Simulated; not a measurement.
Reactions of C₃H₆BCl, SMILES `CBC=CCl`.

Isolated molecules relaxed with PBE0-D4/def2-TZVP; ΔE leaves out vibrations. CBS: MP2 limit from def2 TZ/QZ plus the TZ coupled-cluster correction, frozen cores. This one scheme is used for every species. Double bonds are as drawn, so ΔE can hold a change between cis and trans. Functionals use def2-TZVPP. Each species was taken in one conformer, which may not be the lowest.

| reaction | CCSD(T)/CBS(def2) (kJ/mol) |
| --- | --- |
| `CB/C=C/Cl` + H₂ → `C=CCl` + `BC` | 16 |
| `CB/C=C/Cl` + `C[SiH2]N` → `CBN[SiH2]C` + `C=CCl` | -106 |
| `CB/C=C/Cl` + `BS` → `BSBC` + `C=CCl` | ? |
| `CB/C=C/Cl` + `O[SiH2]F` → `CBO[SiH2]F` + `C=CCl` | -106 |
| `CB/C=C/Cl` + H–F → `F/C=C/Cl` + `BC` | 131 |
| `CB/C=C/Cl` + `CCS` → `CBSCC` + `C=CCl` | -70 |
| `CB/C=C/Cl` + H₂O → `CB/C=C/O` + HCl | ? |

(1) Fill in the missing values. (An estimate is asked.)

Largest T1 diagnostic: 0.015, for `BS`.

## Answers

(1) The program gave: `CB/C=C/Cl` + `BS` → `BSBC` + `C=CCl`: -39.2 kJ/mol; `CB/C=C/Cl` + H₂O → `CB/C=C/O` + HCl: -1.2 kJ/mol.

Wall-clock times of runs on species here: PBE0-D4/def2-TZVP vibrational analysis (14 runs), 0.15 s to 3.6 min each. They ran on 2 to 4 threads of various AMD EPYC, Arm Neoverse and Intel Xeon processors (where recorded). Some shared hosts; development build.
